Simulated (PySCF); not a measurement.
PySCF input for C2H9NSi3, SMILES [SiH3]C1=N[SiH2][SiH2]C1, HF/def2-TZVP. The structure is a stationary point at PBE0-D3(BJ)/def2-SVP. The structure was generated by enumeration, and PubChem lists no compound with its InChIKey, so it may never have been made. The values are those of a single conformer.

```python
import numpy as np
from pyscf import gto, scf, dft, lo
from pyscf.data import radii
from pyscf.prop.polarizability import rks as pol

mol = gto.M(
    atom='''
    Si    2.69584940   -0.17486660   -0.34763439
    C     0.80392858   -0.03243430   -0.09112301
    N     0.13220821   -0.94294165   -0.68211280
    Si   -1.64407235   -0.94136101   -0.53162529
    Si   -1.69327470    0.96570832    0.82569475
    C     0.21906126    1.09212102    0.75838927
    H     3.42752956    0.92855454    0.35183211
    H     3.15549348   -1.48480387    0.19868323
    H     2.98908574   -0.10446937   -1.80844916
    H    -2.25747153   -0.82415755   -1.88718037
    H    -2.09141979   -2.22404178    0.08661846
    H    -2.34147458    2.17841209    0.24216075
    H    -2.17899094    0.77219099    2.22495251
    H     0.54925740    2.06148040    0.34498484
    H     0.66556137    1.04657617    1.76749861
    ''',
    basis='def2-TZVP',
    charge=0,
    spin=0,
    max_memory=1600,
    verbose=4,
)
mf = scf.RHF(mol).density_fit(auxbasis='def2-universal-jkfit')
mf.conv_tol = 1e-10
mf.max_cycle = 100
mf.kernel()
mf.analyze()

# [left out here: the lines that compute and print the populations, bond orders and multipoles]
```

Log of the run:

```
[...]
MO #253 energy= 11.4787548276413   occ= 0
MO #254 energy= 11.6711123120273   occ= 0
MO #255 energy= 11.6757573368351   occ= 0
MO #256 energy= 23.4187973507226   occ= 0
MO #257 energy= 23.8218946797232   occ= 0
MO #258 energy= 33.5000315320956   occ= 0
 ** Mulliken pop on meta-lowdin orthogonal AOs  **
 ** Mulliken pop  **
pop of  0 Si 1s           2.00000
pop of  0 Si 2s           1.99991
pop of  0 Si 3s           1.02686
pop of  0 Si 4s           0.00368
pop of  0 Si 5s           0.00005
pop of  0 Si 2px          1.99999
pop of  0 Si 2py          1.99999
pop of  0 Si 2pz          2.00000
pop of  0 Si 3px          0.65642
pop of  0 Si 3py          0.79061
pop of  0 Si 3pz          0.79726
pop of  0 Si 4px          0.01123
pop of  0 Si 4py          0.00978
pop of  0 Si 4pz          0.00938
pop of  0 Si 5px          0.00084
pop of  0 Si 5py          0.00026
pop of  0 Si 5pz          0.00024
pop of  0 Si 6px          0.00001
pop of  0 Si 6py          0.00000
pop of  0 Si 6pz          0.00000
pop of  0 Si 3dxy         0.00686
pop of  0 Si 3dyz         0.00854
pop of  0 Si 3dz^2        0.01101
pop of  0 Si 3dxz         0.00459
pop of  0 Si 3dx2-y2      0.01018
pop of  0 Si 4dxy         0.00197
pop of  0 Si 4dyz         0.00093
pop of  0 Si 4dz^2        0.00235
pop of  0 Si 4dxz         0.00106
pop of  0 Si 4dx2-y2      0.00186
pop of  0 Si 4f-3         0.00042
pop of  0 Si 4f-2         0.00036
pop of  0 Si 4f-1         0.00004
pop of  0 Si 4f+0         0.00104
pop of  0 Si 4f+1         0.00028
pop of  0 Si 4f+2         0.00017
pop of  0 Si 4f+3         0.00099
pop of  1 C 1s            1.99999
pop of  1 C 2s            1.04453
pop of  1 C 3s            0.00297
pop of  1 C 4s            0.00312
pop of  1 C 5s            0.00043
pop of  1 C 2px           1.15054
pop of  1 C 2py           0.91057
pop of  1 C 2pz           0.85663
pop of  1 C 3px           0.00149
pop of  1 C 3py           0.00546
pop of  1 C 3pz           0.00524
pop of  1 C 4px           0.00277
pop of  1 C 4py           0.00065
pop of  1 C 4pz           0.00058
pop of  1 C 3dxy          0.00219
pop of  1 C 3dyz          0.00272
pop of  1 C 3dz^2         0.00375
pop of  1 C 3dxz          0.00197
pop of  1 C 3dx2-y2       0.00663
pop of  1 C 4dxy          0.00049
pop of  1 C 4dyz          0.00036
pop of  1 C 4dz^2         0.00011
pop of  1 C 4dxz          0.00036
pop of  1 C 4dx2-y2       0.00034
pop of  1 C 4f-3          0.00011
pop of  1 C 4f-2          0.00051
pop of  1 C 4f-1          0.00020
pop of  1 C 4f+0          0.00029
pop of  1 C 4f+1          0.00032
pop of  1 C 4f+2          0.00027
pop of  1 C 4f+3          0.00074
pop of  2 N 1s            1.99999
pop of  2 N 2s            1.43861
pop of  2 N 3s            0.00707
pop of  2 N 4s            0.00206
pop of  2 N 5s            0.00016
pop of  2 N 2px           1.38718
pop of  2 N 2py           1.38984
pop of  2 N 2pz           1.29065
pop of  2 N 3px           0.00622
pop of  2 N 3py           0.01040
pop of  2 N 3pz           0.00966
pop of  2 N 4px           0.00238
pop of  2 N 4py           0.00029
pop of  2 N 4pz           0.00027
pop of  2 N 3dxy          0.00185
pop of  2 N 3dyz          0.00338
pop of  2 N 3dz^2         0.00347
pop of  2 N 3dxz          0.00118
pop of  2 N 3dx2-y2       0.00386
pop of  2 N 4dxy          0.00019
pop of  2 N 4dyz          0.00015
pop of  2 N 4dz^2         0.00021
pop of  2 N 4dxz          0.00021
pop of  2 N 4dx2-y2       0.00044
pop of  2 N 4f-3          0.00015
pop of  2 N 4f-2          0.00025
pop of  2 N 4f-1          0.00006
pop of  2 N 4f+0          0.00015
pop of  2 N 4f+1          0.00020
pop of  2 N 4f+2          0.00007
pop of  2 N 4f+3          0.00051
pop of  3 Si 1s           2.00000
pop of  3 Si 2s           1.99991
pop of  3 Si 3s           1.03083
pop of  3 Si 4s           0.00360
pop of  3 Si 5s           0.00015
pop of  3 Si 2px          1.99999
pop of  3 Si 2py          2.00000
pop of  3 Si 2pz          2.00000
pop of  3 Si 3px          0.56555
pop of  3 Si 3py          0.85282
pop of  3 Si 3pz          0.83150
pop of  3 Si 4px          0.01134
pop of  3 Si 4py          0.00901
pop of  3 Si 4pz          0.00877
pop of  3 Si 5px          0.00089
pop of  3 Si 5py          0.00023
pop of  3 Si 5pz          0.00025
pop of  3 Si 6px          0.00001
pop of  3 Si 6py          0.00001
pop of  3 Si 6pz          0.00001
pop of  3 Si 3dxy         0.00970
pop of  3 Si 3dyz         0.01516
pop of  3 Si 3dz^2        0.00651
pop of  3 Si 3dxz         0.01157
pop of  3 Si 3dx2-y2      0.01222
pop of  3 Si 4dxy         0.00086
pop of  3 Si 4dyz         0.00106
pop of  3 Si 4dz^2        0.00235
pop of  3 Si 4dxz         0.00128
pop of  3 Si 4dx2-y2      0.00298
pop of  3 Si 4f-3         0.00028
pop of  3 Si 4f-2         0.00018
pop of  3 Si 4f-1         0.00032
pop of  3 Si 4f+0         0.00064
pop of  3 Si 4f+1         0.00075
pop of  3 Si 4f+2         0.00107
pop of  3 Si 4f+3         0.00085
pop of  4 Si 1s           2.00000
pop of  4 Si 2s           1.99992
pop of  4 Si 3s           1.05313
pop of  4 Si 4s           0.00216
pop of  4 Si 5s           0.00014
pop of  4 Si 2px          1.99999
pop of  4 Si 2py          1.99999
pop of  4 Si 2pz          1.99999
pop of  4 Si 3px          0.69993
pop of  4 Si 3py          0.87643
pop of  4 Si 3pz          0.83988
pop of  4 Si 4px          0.00703
pop of  4 Si 4py          0.00698
pop of  4 Si 4pz          0.00702
pop of  4 Si 5px          0.00053
pop of  4 Si 5py          0.00023
pop of  4 Si 5pz          0.00019
pop of  4 Si 6px          0.00000
pop of  4 Si 6py          0.00001
pop of  4 Si 6pz          0.00001
pop of  4 Si 3dxy         0.00393
pop of  4 Si 3dyz         0.01412
pop of  4 Si 3dz^2        0.00798
pop of  4 Si 3dxz         0.00395
pop of  4 Si 3dx2-y2      0.01163
pop of  4 Si 4dxy         0.00146
pop of  4 Si 4dyz         0.00083
pop of  4 Si 4dz^2        0.00240
pop of  4 Si 4dxz         0.00131
pop of  4 Si 4dx2-y2      0.00183
pop of  4 Si 4f-3         0.00019
pop of  4 Si 4f-2         0.00031
pop of  4 Si 4f-1         0.00038
pop of  4 Si 4f+0         0.00074
pop of  4 Si 4f+1         0.00052
pop of  4 Si 4f+2         0.00062
pop of  4 Si 4f+3         0.00079
pop of  5 C 1s            1.99999
pop of  5 C 2s            1.07261
pop of  5 C 3s            0.00143
pop of  5 C 4s            0.00285
pop of  5 C 5s            0.00018
pop of  5 C 2px           1.20292
pop of  5 C 2py           1.06988
pop of  5 C 2pz           1.08621
pop of  5 C 3px           0.00211
pop of  5 C 3py           0.00203
pop of  5 C 3pz           0.00170
pop of  5 C 4px           0.00170
pop of  5 C 4py           0.00062
pop of  5 C 4pz           0.00069
pop of  5 C 3dxy          0.00062
pop of  5 C 3dyz          0.00194
pop of  5 C 3dz^2         0.00144
pop of  5 C 3dxz          0.00077
pop of  5 C 3dx2-y2       0.00236
pop of  5 C 4dxy          0.00042
pop of  5 C 4dyz          0.00033
pop of  5 C 4dz^2         0.00025
pop of  5 C 4dxz          0.00051
pop of  5 C 4dx2-y2       0.00037
pop of  5 C 4f-3          0.00008
pop of  5 C 4f-2          0.00007
pop of  5 C 4f-1          0.00007
pop of  5 C 4f+0          0.00042
pop of  5 C 4f+1          0.00056
pop of  5 C 4f+2          0.00043
pop of  5 C 4f+3          0.00065
pop of  6 H 1s            1.14063
pop of  6 H 2s            0.00275
pop of  6 H 3s            0.00135
pop of  6 H 2px           0.00139
pop of  6 H 2py           0.00293
pop of  6 H 2pz           0.00121
pop of  7 H 1s            1.11637
pop of  7 H 2s            0.00320
pop of  7 H 3s            0.00082
pop of  7 H 2px           0.00048
pop of  7 H 2py           0.00413
pop of  7 H 2pz           0.00072
pop of  8 H 1s            1.11595
pop of  8 H 2s            0.00323
pop of  8 H 3s            0.00081
pop of  8 H 2px           0.00022
pop of  8 H 2py           0.00009
pop of  8 H 2pz           0.00502
pop of  9 H 1s            1.12258
pop of  9 H 2s            0.00311
pop of  9 H 3s            0.00104
pop of  9 H 2px           0.00083
pop of  9 H 2py           0.00012
pop of  9 H 2pz           0.00449
pop of  10 H 1s           1.12261
pop of  10 H 2s           0.00311
pop of  10 H 3s           0.00104
pop of  10 H 2px          0.00047
pop of  10 H 2py          0.00404
pop of  10 H 2pz          0.00092
pop of  11 H 1s           1.11549
pop of  11 H 2s           0.00272
pop of  11 H 3s           0.00070
pop of  11 H 2px          0.00092
pop of  11 H 2py          0.00311
pop of  11 H 2pz          0.00076
pop of  12 H 1s           1.11547
pop of  12 H 2s           0.00272
pop of  12 H 3s           0.00070
pop of  12 H 2px          0.00055
pop of  12 H 2py          0.00015
pop of  12 H 2pz          0.00409
pop of  13 H 1s           0.88042
pop of  13 H 2s           0.00387
pop of  13 H 3s           0.00183
pop of  13 H 2px          0.00017
pop of  13 H 2py          0.00098
pop of  13 H 2pz          0.00012
pop of  14 H 1s           0.88047
pop of  14 H 2s           0.00387
pop of  14 H 3s           0.00183
pop of  14 H 2px          0.00024
pop of  14 H 2py          0.00003
pop of  14 H 2pz          0.00101
 [note: PySCF takes these on meta-Lowdin orbitals]
 ** Mulliken atomic charges  **
charge of    0Si =      0.64081
charge of    1C =     -0.00632
charge of    2N =     -0.56109
charge of    3Si =      0.61736
charge of    4Si =      0.45341
charge of    5C =     -0.45622
charge of    6H =     -0.15027
charge of    7H =     -0.12572
charge of    8H =     -0.12532
charge of    9H =     -0.13217
charge of   10H =     -0.13220
charge of   11H =     -0.12372
charge of   12H =     -0.12369
charge of   13H =      0.11260
charge of   14H =      0.11254
Dipole moment(X, Y, Z, Debye): -0.26587,  1.58831,  1.14964
Mulliken charges [ 0.3504  0.0319 -0.5086  0.3796  0.2305 -0.4231 -0.0639 -0.0443 -0.0439
 -0.0501 -0.0501 -0.0406 -0.0406  0.1365  0.1364] spin [0. 0. 0. 0. 0. 0. 0. 0. 0. 0. 0. 0. 0. 0. 0.]
lowdin charges [ 0.3749 -0.3598 -0.0486  0.219   0.2508 -0.3717 -0.057  -0.0477 -0.0475
 -0.0516 -0.0516 -0.0465 -0.0465  0.1419  0.142 ] spin [0. 0. 0. 0. 0. 0. 0. 0. 0. 0. 0. 0. 0. 0. 0.]
meta_lowdin charges [ 0.6408 -0.0063 -0.5611  0.6174  0.4534 -0.4562 -0.1503 -0.1257 -0.1253
 -0.1322 -0.1322 -0.1237 -0.1237  0.1126  0.1125] spin [0. 0. 0. 0. 0. 0. 0. 0. 0. 0. 0. 0. 0. 0. 0.]
IAO charges [ 0.7992 -0.0388 -0.6277  0.7455  0.5603 -0.5648 -0.188  -0.1609 -0.1605
 -0.1666 -0.1666 -0.1561 -0.156   0.1406  0.1405] spin [0. 0. 0. 0. 0. 0. 0. 0. 0. 0. 0. 0. 0. 0. 0.]
bond order Si1-C2: Mayer 0.912, Wiberg (Lowdin) 1.010
bond order Si1-N3: Mayer 0.041, Wiberg (Lowdin) 0.223
bond order C2-N3: Mayer 1.830, Wiberg (Lowdin) 2.253
bond order C2-Si4: Mayer 0.044, Wiberg (Lowdin) 0.304
bond order N3-Si4: Mayer 0.994, Wiberg (Lowdin) 1.218
bond order C2-Si5: Mayer -0.012, Wiberg (Lowdin) 0.167
bond order Si4-Si5: Mayer 0.967, Wiberg (Lowdin) 1.036
bond order Si1-C6: Mayer -0.001, Wiberg (Lowdin) 0.123
bond order C2-C6: Mayer 0.939, Wiberg (Lowdin) 1.226
bond order N3-C6: Mayer -0.017, Wiberg (Lowdin) 0.167
bond order Si4-C6: Mayer 0.002, Wiberg (Lowdin) 0.127
bond order Si5-C6: Mayer 0.933, Wiberg (Lowdin) 1.077
bond order Si1-H7: Mayer 0.961, Wiberg (Lowdin) 0.955
bond order Si1-H8: Mayer 0.972, Wiberg (Lowdin) 0.955
bond order Si1-H9: Mayer 0.972, Wiberg (Lowdin) 0.955
bond order Si4-H10: Mayer 0.961, Wiberg (Lowdin) 0.946
bond order Si4-H11: Mayer 0.961, Wiberg (Lowdin) 0.946
bond order Si5-H12: Mayer 0.968, Wiberg (Lowdin) 0.940
bond order Si5-H13: Mayer 0.968, Wiberg (Lowdin) 0.940
bond order C6-H14: Mayer 0.957, Wiberg (Lowdin) 0.848
bond order C6-H15: Mayer 0.957, Wiberg (Lowdin) 0.848
dipole / D [-0.2659  1.5883  1.1496] traceless quadrupole (Buckingham) / D A [[ 1.6911  2.2373  1.552 ]
 [ 2.2373 -1.4167 -2.1888]
 [ 1.552  -2.1888 -0.2743]]
ESP charges [ 0.2251  0.3978 -0.5958  0.3749  0.1181 -0.0589 -0.1065 -0.0662 -0.0658
 -0.0751 -0.0751 -0.0687 -0.0683  0.0327  0.0318]
Isotropic polarizability 103.557208802
Polarizability anisotropy 27.1547645683
 [note: both in bohr^3. PySCF forms this anisotropy from the diagonal elements alone; the tensor is not diagonal in these axes (yz element 10.8), so the true, rotation-invariant anisotropy is larger]
```

The run converged.

Cost: about 110 core-seconds (a rough figure).
